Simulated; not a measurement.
The numbers below are computed, except where a source is named.
Zn, 30 electrons, occupied as [Ar] 3d10 4s2. Level of theory: scalar-relativistic Kohn-Sham, MS2 meta-GGA, spin-unpolarised, spherical densities, finite nucleus; meta-GGA in the generalised Kohn-Sham scheme; Fermi nuclear charge, rms radius 3.9283 fm (a radial shooting solver on a logarithmic mesh with Libxc functionals).

Normalised radial functions P(r) = r R(r), r in bohr:

```
   r/bohr * 2p (the largest magnitude, 2.19, reaches the edge; | marks zero)
 0.004606 *
 0.006143 |*
 0.008194 |*
  0.01102 | *
  0.01469 |   *
   0.0196 |     *
  0.02614 |        *
  0.03514 |              *
  0.04687 |                     *
  0.06251 |                               *
  0.08338 |                                         *
   0.1121 |                                                  *
   0.1495 |                                                      *
   0.1994 |                                                  *
    0.266 |                                       *
   0.3576 |                      *
   0.4769 |         *
   0.6361 |  *
   0.8484 |*
    1.141 *
    1.521 *
    2.029 *
    2.706 *
    3.639 *
    4.853 *
    6.473 *
    8.633 *
    11.61 *
    15.48 *
```

2p: eigenvalue -1007.5 eV, 0 radial nodes, <r> = 0.198 bohr, 90 % of the charge inside 0.324 bohr.

Cost: the calculation behind this took 0.13 s (wall time) on one thread (processor not recorded).
